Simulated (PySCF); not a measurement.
Input for PySCF:
```python
from pyscf import gto, scf, dft

mol = gto.M(
    atom='''
Si    0.00172380    0.00046639    0.05606838
H    -0.01025152    1.41163100   -0.27334508
H     1.21691602   -0.70748096   -0.29344641
H    -1.23079768   -0.71067955   -0.21816587
''',
    basis='def2-sv(p)',
    spin=1,
    verbose=4,
)

mf = dft.UKS(mol)
mf.xc = 'r2scan'
mf.kernel()
```

Q: What does this run give for the dipole moment, Mulliken (on the basis functions themselves) charges in atom order?

A: 
The dipole moment is 0.14 D and the Mulliken (on the basis functions themselves) charges in atom order is Si1 -0.04, H2 0.01, H3 0.01, H4 0.01.

These values belong to the state on which the SCF converged, which isn't shown to be the lowest.
